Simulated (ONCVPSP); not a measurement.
**He ONCV: all-electron and pseudo phase curves**

```json
{
 "Element": "helium",
 "Generator": "ONCVPSP 4.0.1",
 "Type": "optimised norm-conserving Vanderbilt (ONCV)",
 "Functional": "PBE",
 "Relativity": "scalar-relativistic",
 "Frozen core": "none",
 "Valence charge": "2",
 "Reference configuration": "1s1.75 (charge +0.25)",
 "Partial waves": "1s: rc 0.75 bohr, ncon 5, nbas 9, qcut 14.5 1/bohr, 2 projectors, debl 1.5 Ha; p scattering state at 0.08 Ha: rc 0.70 bohr, ncon 4, nbas 8, qcut 10.7 1/bohr, 1 projector",
 "Local potential": "polynomial inside 0.55 bohr (lpopt 4, dvloc0 2 Ha)",
 "Core correction": "none"
}
```

The phase is arctan(r·R′/R) of the radial function R(r), unwrapped; energies in Ha, scanned from -2 to 5 Ha. A pole is an energy at which the radial function vanishes at the test radius. The pseudo phase is shifted by a multiple of π to meet the all-electron one at the reference energy, and phase errors are pseudo minus all-electron; the curves can meet again beyond the range given. Levels narrower than the energy grid can be missing from the lists of poles.

| channel | radius (bohr) | reference energy (Ha) | poles, all-electron | poles, pseudo | unbroken range about the reference energy with phases within 0.05 rad | phase error 1 Ha above the reference energy (rad) |
| --- | --- | --- | --- | --- | --- | --- |
| s | 0.76 | -0.77 | 3.05 | 3.05 | the whole range | -0.000 |
| p | 0.71 | 0.08 | none | none | the whole range | +0.000 |

Phases in the p channel:

| E (Ha) | all-electron | pseudo |
| --- | --- | --- |
| -1.98 | 0.763 | 0.763 |
| -1.62 | 0.721 | 0.721 |
| -1.26 | 0.675 | 0.675 |
| -0.90 | 0.624 | 0.624 |
| -0.54 | 0.568 | 0.568 |
| -0.18 | 0.505 | 0.505 |
| 0.18 | 0.436 | 0.436 |
| 0.54 | 0.360 | 0.360 |
| 0.90 | 0.277 | 0.277 |
| 1.26 | 0.187 | 0.188 |
| 1.62 | 0.091 | 0.092 |
| 1.98 | -0.009 | -0.009 |
| 2.34 | -0.113 | -0.113 |
| 2.70 | -0.218 | -0.218 |
| 3.06 | -0.323 | -0.322 |
| 3.42 | -0.423 | -0.423 |
| 3.78 | -0.519 | -0.518 |
| 4.14 | -0.609 | -0.608 |
| 4.50 | -0.692 | -0.691 |
| 4.86 | -0.768 | -0.767 |

Cost: the ONCVPSP run behind this took 1.7 s of wall time on one thread (processor not recorded).
